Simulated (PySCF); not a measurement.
Y, doublet (typed; the unrestricted solution is spin-contaminated) (core potentials on Y).

Input for PySCF:
```python
from pyscf import gto, scf

mol = gto.M(
    atom='''
Y     0.000000    0.000000    0.000000
''',
    basis='def2-sv(p)',
    ecp={'Y': 'def2-sv(p)'},
    charge=0,
    spin=1,
    verbose=4,
)

mf = scf.UHF(mol)
mf.kernel()
```

### Question
What total energy does HF/def2-SV(P) (PySCF) give?

### Answer
-37.8086 Eh

### Question
What HOMO energy does HF/def2-SV(P) give?

### Answer
-5.33 eV

### Question
What is the computed <S^2> (HF/def2-SV(P))?

### Answer
0.850

These values belong to the state on which the SCF converged, which isn't shown to be the lowest.
